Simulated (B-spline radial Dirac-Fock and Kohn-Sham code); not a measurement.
# Compton profile of Cf⁸¹⁺

System: the Cf⁸¹⁺ ion, configuration [Ne] 3s2 3p5.

Level of theory: the impulse approximation on configuration-average Dirac-Fock orbitals; a radial finite-basis atomic code. pz is in atomic units of momentum; subshell profiles are per electron, for a selection of subshells; open shells are spread over both j values by their weights.

```
  pz   J total   J 3s1/2   J 3p1/2   J 3p3/2
   0    0.3897    0.0486    0.0285    0.0316
0.92    0.3887    0.0481    0.0285    0.0316
 1.3    0.3876    0.0476    0.0285    0.0316
 1.9    0.3851    0.0465    0.0284    0.0316
 2.8    0.3798    0.0443    0.0284    0.0315
   4    0.3696    0.0402    0.0282    0.0313
 5.9    0.3467    0.0323    0.0276    0.0302
 8.5    0.3051    0.0211    0.0254    0.0268
  12    0.2415    0.0102    0.0200    0.0193
  18    0.1535   0.00443   0.00936   0.00718
  26   0.09628   0.00398   0.00229   0.00195
  37   0.05800   0.00161   0.00120   0.00165
  54   0.02641  0.000210  0.000895  0.000789
  78   0.01052  0.000138  0.000317  0.000172
 110  0.004179  8.96e-05  8.08e-05  2.70e-05
```

J(0) = 0.3897. The 3p3/2 subshell gives the largest part, 27 %.

Mean momentum ⟨p⟩ by subshell (a.u.): 1s1/2 127, 2s1/2 45.4, 2p1/2 58.3, 2p3/2 45.1, 3s1/2 23.9, 3p1/2 28.2, 3p3/2 24.4.

Values without a named source are computed, but for edge energies of neutral atoms, which are taken from tables.
